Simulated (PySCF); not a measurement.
C3H12GaN, charge +1, quartet, geometry from GFN2-xTB of the parent state (such geometries of metal compounds can be far from the true shape) (a state made from the parent by changing its charge; the spin is typed, not shown lowest); M062X/STO-3G run with PySCF.

Here is a job for PySCF.
```python
from pyscf import gto, scf, dft

mol = gto.Mole()
mol.atom = '''
    Ga   -0.127611    0.067919    0.105565
    C     0.098464    2.117438   -0.157727
    H     1.106638    2.402004    0.145501
    H    -0.634998    2.628543    0.466040
    H    -0.074192    2.358432   -1.207216
    C     0.470570   -0.728865    1.936913
    H     1.451088   -0.324147    2.188517
    H     0.505173   -1.815054    1.849983
    H    -0.260124   -0.436259    2.690658
    C    -1.806633   -0.825940   -0.747163
    H    -2.683705   -0.514177   -0.180395
    H    -1.690835   -1.908639   -0.693017
    H    -1.890896   -0.491964   -1.781543
    N     1.471704   -0.698249   -1.224705
    H     1.510995   -1.719468   -1.236399
    H     2.398051   -0.373254   -0.940286
    H     1.342403   -0.399556   -2.193576
'''
mol.basis = 'sto-3g'
mol.charge = 1
mol.spin = 3
mol.verbose = 4
mol.build()

mf = dft.ROKS(mol)
mf.xc = 'm062x'
mf.kernel()
```

**Question.** What does PySCF print? Leave out banner, timings and long lists.

**Answer.** 
```
PySCF version 2.14.0

[INPUT] verbose = 4
[INPUT] num. atoms = 17
[INPUT] num. electrons = 67
[INPUT] charge = 1
[INPUT] spin (= nelec alpha-beta = 2S) = 3
[INPUT] symmetry False subgroup None
[INPUT] Mole.unit = angstrom
[INPUT] Symbol           X                Y                Z      unit          X                Y                Z       unit  Magmom
[...]
nuclear repulsion = 382.480325076899
number of shells = 32
number of NR pGTOs = 150
number of NR cGTOs = 50
basis = sto-3g
ecp = {}

******** <class 'pyscf.dft.roks.ROKS'> ********
method = ROKS
initial guess = minao
damping factor = 0
level_shift factor = 0
DIIS = <class 'pyscf.scf.diis.CDIIS'>
diis_start_cycle = 1
diis_space = 8
diis_damp = 0
SCF conv_tol = 1e-09
SCF conv_tol_grad = None
SCF max_cycles = 50
direct_scf = True
direct_scf_tol = 1e-13
num. doubly occ = 32  num. singly occ = 3
XC library pyscf.dft.libxc version 7.1.2
    S. Lehtola, C. Steigemann, M. J. T. Oliveira, and M. A. L. Marques,  SoftwareX 7, 1–5 (2018)
XC functionals = m062x
    Y. Zhao and D. G. Truhlar,  Theor. Chem. Acc. 120, 215 (2008)
    Y. Zhao and D. G. Truhlar,  Theor. Chem. Acc. 120, 215 (2008)
radial grids:
    Treutler-Ahlrichs [JCP 102, 346 (1995); DOI:10.1063/1.469408] (M4) radial grids

becke partition: Becke, JCP 88, 2547 (1988); DOI:10.1063/1.454033
pruning grids: <function nwchem_prune>
grids dens level: 3
symmetrized grids: False
atomic radii adjust function: <function treutler_atomic_radii_adjust>
small_rho_cutoff = 0
Set gradient conv threshold to 3.16228e-05
tot grids = 194856
init E= -2073.92868173442
[...]
cycle= 1 E= -2075.51158520052  delta_E= -1.58  |g|= 0.607  |ddm|= 3.46
[...]
cycle= 2 E= -2065.02417223951  delta_E= 10.5  |g|= 6.16  |ddm|= 4.95
[...]
cycle= 3 E= -2074.82250741293  delta_E= -9.8  |g|= 1.61  |ddm|= 4.37
[...]
cycle= 4 E= -2075.47559576885  delta_E= -0.653  |g|= 0.788  |ddm|= 0.909
[...]
cycle= 5 E= -2075.62171500135  delta_E= -0.146  |g|= 0.428  |ddm|=  1.7
[...]
cycle= 6 E= -2075.87501301994  delta_E= -0.253  |g|= 0.255  |ddm|= 1.19
[...]
cycle= 7 E= -2075.67317557668  delta_E= 0.202  |g|= 0.59  |ddm|= 0.573
[...]
cycle= 8 E= -2075.68391900931  delta_E= -0.0107  |g|= 0.579  |ddm|= 0.0486
[...]
cycle= 9 E= -2075.6917867516  delta_E= -0.00787  |g|= 0.571  |ddm|= 0.0693
[...]
cycle= 10 E= -2075.68266856135  delta_E= 0.00912  |g|= 0.583  |ddm|= 0.0404
[...]
cycle= 11 E= -2075.67363755861  delta_E= 0.00903  |g|= 0.59  |ddm|= 0.031
[...]
cycle= 12 E= -2075.69013300899  delta_E= -0.0165  |g|= 0.573  |ddm|= 0.125
[...]
cycle= 13 E= -2075.66211449557  delta_E= 0.028  |g|= 0.608  |ddm|= 0.144
[...]
cycle= 14 E= -2075.6431346965  delta_E= 0.019  |g|= 0.634  |ddm|= 0.117
[...]
cycle= 15 E= -2075.60172910625  delta_E= 0.0414  |g|= 0.624  |ddm|= 0.344
[...]
cycle= 16 E= -2075.79208691272  delta_E= -0.19  |g|= 0.361  |ddm|= 0.544
[...]
cycle= 17 E= -2075.85269357926  delta_E= -0.0606  |g|= 0.242  |ddm|= 0.176
[...]
cycle= 18 E= -2075.57196888752  delta_E= 0.281  |g|= 0.514  |ddm|= 1.41
[...]
cycle= 19 E= -2075.90633588881  delta_E= -0.334  |g|= 0.0741  |ddm|= 1.28
[...]
cycle= 20 E= -2075.91480391562  delta_E= -0.00847  |g|= 0.0565  |ddm|= 0.468
[...]
cycle= 21 E= -2075.91912115591  delta_E= -0.00432  |g|= 0.116  |ddm|= 0.409
[...]
cycle= 22 E= -2075.92177160495  delta_E= -0.00265  |g|= 0.12  |ddm|= 0.13
[...]
cycle= 23 E= -2075.91724257399  delta_E= 0.00453  |g|= 0.0761  |ddm|= 0.423
[...]
cycle= 24 E= -2075.91030980712  delta_E= 0.00693  |g|= 0.108  |ddm|= 0.0747
[...]
cycle= 25 E= -2075.93155670778  delta_E= -0.0212  |g|= 0.0511  |ddm|= 0.319
[...]
cycle= 26 E= -2075.76697156162  delta_E= 0.165  |g|= 0.315  |ddm|=  1.2
[...]
cycle= 27 E= -2075.69928525879  delta_E= 0.0677  |g|= 0.379  |ddm|= 0.22
[...]
cycle= 28 E= -2075.69849115596  delta_E= 0.000794  |g|= 0.377  |ddm|= 0.046
[...]
cycle= 29 E= -2075.66978185005  delta_E= 0.0287  |g|= 0.398  |ddm|= 0.104
[...]
cycle= 30 E= -2075.89600578242  delta_E= -0.226  |g|= 0.0914  |ddm|= 0.88
[...]
cycle= 31 E= -2075.92964020974  delta_E= -0.0336  |g|= 0.0561  |ddm|= 0.885
[...]
cycle= 32 E= -2075.93653586808  delta_E= -0.0069  |g|= 0.0522  |ddm|= 0.384
[...]
cycle= 33 E= -2075.59613072484  delta_E= 0.34  |g|= 0.44  |ddm|= 1.29
[...]
cycle= 34 E= -2075.91736756102  delta_E= -0.321  |g|= 0.108  |ddm|= 1.21
[...]
cycle= 35 E= -2075.93236633945  delta_E= -0.015  |g|= 0.0428  |ddm|= 0.192
[...]
cycle= 36 E= -2075.85773463499  delta_E= 0.0746  |g|= 0.254  |ddm|= 0.523
[...]
cycle= 37 E= -2075.7490804005  delta_E= 0.109  |g|= 0.392  |ddm|= 0.354
[...]
cycle= 38 E= -2075.93808044708  delta_E= -0.189  |g|= 0.0361  |ddm|= 0.97
[...]
cycle= 39 E= -2075.92521686174  delta_E= 0.0129  |g|= 0.0625  |ddm|= 0.412
[...]
cycle= 40 E= -2075.93727303111  delta_E= -0.0121  |g|= 0.0316  |ddm|= 0.434
[...]
cycle= 41 E= -2075.93432211334  delta_E= 0.00295  |g|= 0.0594  |ddm|= 0.247
[...]
cycle= 42 E= -2075.934391168  delta_E= -6.91e-05  |g|= 0.0562  |ddm|= 0.0302
[...]
cycle= 43 E= -2075.93364798242  delta_E= 0.000743  |g|= 0.0547  |ddm|= 0.0513
[...]
cycle= 44 E= -2075.93244712414  delta_E= 0.0012  |g|= 0.057  |ddm|= 0.0374
[...]
cycle= 45 E= -2075.93692468694  delta_E= -0.00448  |g|= 0.0444  |ddm|= 0.173
[...]
cycle= 46 E= -2075.93792172512  delta_E= -0.000997  |g|= 0.0331  |ddm|= 0.0711
[...]
cycle= 47 E= -2075.93723018154  delta_E= 0.000692  |g|= 0.0285  |ddm|= 0.0766
[...]
cycle= 48 E= -2075.93123683668  delta_E= 0.00599  |g|= 0.0503  |ddm|= 0.197
[...]
cycle= 49 E= -2075.92781942209  delta_E= 0.00342  |g|= 0.0651  |ddm|= 0.0577
[...]
cycle= 50 E= -2075.93199551352  delta_E= -0.00418  |g|= 0.0479  |ddm|= 0.546
SCF not converged.
SCF energy = -2075.93199551352
```

The run did not converge; its last values are not results.
